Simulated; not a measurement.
Results of a calculation; reference values are marked as such.
The mendelevium ion Md2+ inside a hard spherical wall (all orbitals vanish at R), configuration held at [Rn] 5f13 and not refilled when levels cross. Code: a radial shooting solver on a logarithmic mesh with Libxc functionals. Model: scalar-relativistic Kohn-Sham, PBEsol, spin-polarised, spherical densities, point nucleus; open shells are filled with parallel spins first (spin-orbit coupling, left out, can overturn this in heavy ions). Eigenvalues in eV for spin up, with the zero of energy where the potential of the charges vanishes at infinity; a dash marks a level that is unbound or too diffuse for the functional's potential to be trusted. A positive occupied level is held by the wall or, in an anion where self-interaction has pushed it up, behind a barrier. The pressure on the wall is -dE/dV.

| R (bohr) | E (hartree) | kinetic (hartree) | e(5d) | e(6s) | e(6p) | e(5f) | e(7s, empty) | e(6d, empty) | pressure (GPa) |
|---|---|---|---|---|---|---|---|---|---|
| free | -35645.0492 | 44076.582 | -156.64 | -77.400 | -40.450 | -20.618 | -15.840 | -12.965 | 0 |
| 20 | -35645.0492 | 44076.582 | -156.64 | -77.400 | -40.450 | -20.618 | -15.840 | -12.965 | < 0.0001 |
| 15 | -35645.0492 | 44076.582 | -156.64 | -77.400 | -40.450 | -20.618 | -15.840 | -12.965 | < 0.0001 |
| 10 | -35645.0492 | 44076.582 | -156.64 | -77.400 | -40.450 | -20.618 | -15.839 | -12.965 | < 0.0001 |
| 8 | -35645.0492 | 44076.582 | -156.64 | -77.399 | -40.449 | -20.617 | -15.822 | -12.954 | 0.000413 |
| 7 | -35645.0492 | 44076.583 | -156.63 | -77.396 | -40.447 | -20.614 | -15.753 | -12.915 | 0.00491 |
| 6 | -35645.0488 | 44076.587 | -156.61 | -77.377 | -40.430 | -20.593 | -15.452 | -12.762 | 0.0640 |
| 5 | -35645.0448 | 44076.626 | -156.46 | -77.251 | -40.320 | -20.452 | -14.239 | -12.178 | 0.977 |
| 4 | -35644.9990 | 44077.016 | -155.48 | -76.450 | -39.570 | -19.548 | -9.378 | -9.868 | 18.3 |
| 3 | -35644.4041 | 44081.010 | -149.36 | -71.578 | -34.256 | -13.869 | 12.818 | 0.806 | 439 |
| 2 | -35634.8890 | 44127.856 | -112.53 | -37.623 | 10.349 | 22.362 | 147.81 | 68.887 | 17600 |

Cost: 11 timed runs behind this took 0.43 to 0.55 s of wall time each (median 0.53 s), on one thread (processor not recorded).
